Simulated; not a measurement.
The numbers below are computed, except where a source is named.
Species: Db3.5+. Configuration: [Rn] 5f14 7s(up 0.5, down 0.5) 6d(up 0.5, down 0) (fractional occupations, a model configuration).

Code: a radial shooting solver on a logarithmic mesh with Libxc functionals. Model: scalar-relativistic Kohn-Sham, LDA (Slater exchange, Perdew-Wang correlation), spin-polarised, spherical densities, point nucleus.

Energy parts (eV):
part                       energy
total                 -1074803.14
kinetic                1365456.24
electron-nucleus      -2811270.31
Hartree                 386915.55
exchange-correlation    -15904.62

Orbitals (lengths in bohr, moments of r in powers of bohr; <r^-3> diverges for s and p1/2; r(max) is where P^2 peaks):
orbital  occ.  eigenvalue (eV)  <r^-3>       <r^4>    r(max)
1s down     1        -162294.1       -   9.199e-08  0.006172
1s up       1        -162294.1       -   9.199e-08  0.006172
2s up       1        -32060.33       -  0.00001172   0.03866
2s down     1        -32060.32       -  0.00001172   0.03866
2p up       3        -25029.90   85480  0.00001277   0.03477
2p down     3        -25029.89   85480  0.00001277   0.03477
3s up       1        -8449.972       -   0.0004144    0.1109
3s down     1        -8449.968       -   0.0004144    0.1109
3p up       3        -6557.361   21880   0.0005663    0.1176
3p down     3        -6557.356   21880   0.0005663    0.1176
3d up       5        -5268.487    2101   0.0004481   0.09689
3d down     5        -5268.479    2101   0.0004481   0.09689
4s up       1        -2342.391       -    0.007892    0.2458
4s down     1        -2342.381       -    0.007892    0.2458
4p up       3        -1729.288    6159     0.01208    0.2705
4p down     3        -1729.278    6159     0.01208    0.2705
4d up       5        -1238.424   552.3     0.01472    0.2729
4d down     5        -1238.413   552.3     0.01472    0.2729
4f up       7        -758.0014   128.8     0.01415    0.2314
4f down     7        -757.9911   128.8     0.01415    0.2314
5s up       1        -589.6358       -      0.1214    0.4948
5s down     1        -589.6143       -      0.1214    0.4948
5p up       3        -389.5263    1670      0.2153    0.5603
5p down     3        -389.5064    1670      0.2153    0.5603
5d up       5        -216.8467   127.9      0.3977    0.6210
5d down     5        -216.8236   127.9      0.3974    0.6210
6s up       1        -120.4119       -       2.615     1.018
6s down     1        -120.2797       -       2.605     1.017
6p up       3         -72.1896   278.3       6.760     1.243
6p down     3         -71.9447   279.5       6.726     1.242
5f up       7         -59.2506   18.17       1.670    0.7222
5f down     7         -59.1776   18.21       1.657    0.7221
7s up     0.5         -34.7629       -       69.25     2.330
6d up     0.5         -34.6473   12.08       30.05     1.685
7s down   0.5         -34.4467       -       70.21     2.333
6d down     0         -34.3033   12.11       30.28     1.682

The highest occupied level is 7s down at -34.447 eV. Summed over all electrons, <r^2> = 49.50 bohr^2, which gives a Langevin (diamagnetic) susceptibility term of -39.2 x 10^-6 cm^3/mol. Spin moment in Bohr magnetons: 0.5. The density falls to 0.001 e/bohr^3 at r = 3.70 bohr.

The calculation behind this needed 0.53 s on one thread (processor not recorded).
